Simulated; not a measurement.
`OC[Si]1(Cl)CS1`, relaxed with RKS PBE0-D4/def2-TZVP from a PBE-D4/def2-SVP geometry. The force threshold is 0.005 eV/Å; the program also tests the step.

Total charge 0; spin multiplicity 1.

Start:

```xyz
11

O    -1.273   -0.778    1.268
C    -0.732    0.527    1.207
Si    0.546    0.576   -0.198
Cl    1.485    2.406   -0.466
C     0.363   -0.598   -1.614
S     1.635   -1.240   -0.336
H    -0.509   -1.396    1.254
H    -1.557    1.241    0.999
H    -0.250    0.870    2.158
H    -0.533   -1.239   -1.682
H     0.826   -0.369   -2.590
```

(1) How much energy does the relaxation release, and in how many steps? (Best estimate.)

(2) Which bonds change most? (Best estimate.)

(3) Give the relaxed structure. (Estimate.)

Results:

(1) Computed: 0.08 eV, in 7 steps.

(2) Computed: Si3–S6 from 2.122 to 2.080 Å; Si3–Cl4 from 2.074 to 2.038 Å; C5–S6 from 1.913 to 1.884 Å; C2–Si3 from 1.900 to 1.875 Å.

(3) The program gave:
```xyz
11

O    -1.267   -0.759    1.350
C    -0.715    0.530    1.192
Si    0.553    0.530   -0.189
Cl    1.443    2.349   -0.422
C     0.367   -0.585   -1.622
S     1.638   -1.233   -0.391
H    -0.547   -1.400    1.308
H    -1.531    1.214    0.943
H    -0.255    0.909    2.116
H    -0.503   -1.230   -1.710
H     0.817   -0.325   -2.575
```

Wall-clock time of a run on this molecule (11 atoms): PBE0-D4/def2-TZVP relaxation, 4.9 min. It ran on 4 threads of Intel Xeon at 2.5 GHz. The host was shared, and the program was a development build.
